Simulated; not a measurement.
A set of 12 reactions (substitution), with CCSD(T)/CBS values in kJ/mol:

| reaction | ΔE |
| --- | --- |
| `[CH3][SnH2][CH]=O` + `[GeH3][SeH]` → `O=C[Se][GeH3]` + `[CH3][SnH3]` | -32.4 |
| `CCCC(C)C(C)C` + `[CH3][Nb](=[NH])([NH2])[F]` → `C[N]=[Nb]([CH3])([NH2])[F]` + `CCCCC(C)C` | 9.9 |
| `ClC1(Cl)CO1` + H–F → `FC1(Cl)CO1` + HCl | -0.2 |
| `CC[NH][AlH2]` + H₂S → `[AlH2][NH]CS` + CH₄ | 1.2 |
| `C=C([SeH])CN` + H–F → `C=C(F)[SeH]` + CH₃NH₂ | 70.3 |
| `C/C=C/C(F)F` + `OC(F)CF` → `FCC(F)OC(F)F` + `C=CC` | 16.2 |
| `BCBCC#C` + `N=CO` → `C#COC=N` + `BCBC` | 93.1 |
| `N/C(O)=N\[SiH3]` + H–F → `O/C(F)=N/[SiH3]` + NH₃ | 43.3 |
| `CCC(C)C#N` + `[Cl][Hf]([Cl])([Cl])[SeH]` → `CC[Se][Hf]([Cl])([Cl])[Cl]` + `CCC#N` | 4.5 |
| `BOCO[SiH3]` + H–F → `BOCF` + `O[SiH3]` | 4.9 |
| `CC[O][AlH2]` + H₂S → `[AlH2][O]CS` + CH₄ | -15.0 |
| `C=NCC` + CH₃NH₂ → `C=NCNC` + CH₄ | 3.5 |

Calculated with an electronic-structure code (gas phase, PBE0-D4/def2-TZVP geometries, no zero-point term in ΔE). CCSD(T)/CBS adds triple-zeta CCSD(T) − MP2 to the extrapolated MP2 energy (def2 sets, frozen cores). This one scheme is used for every species. Double bonds are as drawn, so ΔE can hold a change between cis and trans. DFT in def2-TZVPP. B3LYP here is the variant with VWN-RPA as its local correlation; programs differ in this. Elements past krypton have def2 core potentials. For Ge, Hf, Nb, Se, Sn outer-core shells are correlated without core-valence functions, which leaves a few kJ/mol of doubt a bond. Scalar relativity is left out up to krypton. Each species was taken in one conformer, which may not be the lowest. Close contacts that the SMILES don't draw, and that count in the energies: H···Hf 2.67 Å in `CC[Se][Hf]([Cl])([Cl])[Cl]`; S···Al 2.54 Å in `[AlH2][O]CS`.

Give the mean, mean absolute and largest difference (level minus CCSD(T)/CBS, kJ/mol) for: PBE-D4, r2SCAN-D4, PBE0-D4, PBE, r2SCAN, PBE0, B3LYP, SCS-MP2/def2-TZVPP, CCSD(T)/def2-TZVPP, HF/def2-QZVPP, MP2/def2-QZVPP, HF/CBS(def2), MP2/CBS(def2), CCSD/CBS(def2). (An estimate is asked.)

The program gave:
```json
{"level": "PBE-D4", "mean": "-4.9", "mean absolute": "9.7", "largest": "26.4"}
{"level": "r2SCAN-D4", "mean": "-6.7", "mean absolute": "9.7", "largest": "-20.4"}
{"level": "PBE0-D4", "mean": "-3.1", "mean absolute": "6.3", "largest": "19.2"}
{"level": "PBE", "mean": "-6.8", "mean absolute": "10.6", "largest": "-26.1"}
{"level": "r2SCAN", "mean": "-7.3", "mean absolute": "10.1", "largest": "-22.9"}
{"level": "PBE0", "mean": "-4.7", "mean absolute": "7.8", "largest": "-19.5"}
{"level": "B3LYP", "mean": "-9.6", "mean absolute": "11.3", "largest": "-33.1"}
{"level": "SCS-MP2/def2-TZVPP", "mean": "-3.3", "mean absolute": "4.1", "largest": "-10.5"}
{"level": "CCSD(T)/def2-TZVPP", "mean": "-2.4", "mean absolute": "3.2", "largest": "-7.9"}
{"level": "HF/def2-QZVPP", "mean": "-12.3", "mean absolute": "21.7", "largest": "-77.2"}
{"level": "MP2/def2-QZVPP", "mean": "1.6", "mean absolute": "5.7", "largest": "12.3"}
{"level": "HF/CBS(def2)", "mean": "-12.3", "mean absolute": "21.7", "largest": "-77.1"}
{"level": "MP2/CBS(def2)", "mean": "2.5", "mean absolute": "6.6", "largest": "14.3"}
{"level": "CCSD/CBS(def2)", "mean": "-0.6", "mean absolute": "3.6", "largest": "-13.4"}
```

The largest T1 diagnostic in the set is 0.020, for `[CH3][Nb](=[NH])([NH2])[F]` (customary mark 0.02).

CCSD(T)/CBS is a level of theory with its own doubt, and the functionals carry their triple-zeta basis error, so these figures describe this set and don't rank the functionals.

Wall-clock times of runs on species here (2 to 26 atoms): PBE-D4/def2-TZVPP single point (41 runs), 0.2 to 27 s each on 2 to 6 threads, plus one NVIDIA H100 GPU for 6 of the runs; PBE0-D4/def2-TZVPP single point (41 runs), 0.15 to 20 s each on 2 to 6 threads, plus one NVIDIA H100 GPU for 6 of the runs; CCSD(T)/def2-QZVPP single point (6 runs), 0.75 s to 9.2 min each on 2 threads; MP2/def2-QZVPP single point (35 runs), 4.3 to 47 s each on 2 to 6 threads, plus one NVIDIA H100 GPU for 6 of the runs; CCSD(T)/def2-TZVPP single point (41 runs), 0.25 s to 15 min each on 2 to 6 threads, plus one NVIDIA H100 GPU for 6 of the runs; PBE0-D4/def2-TZVP vibrational analysis (33 runs), 1.2 s to 4.7 min each on 2 to 4 threads, plus one NVIDIA H100 GPU for 3 of the runs. They ran on various AMD EPYC and Arm Neoverse processors (where recorded). Some hosts and some GPUs were shared with other jobs. The program was a development build.
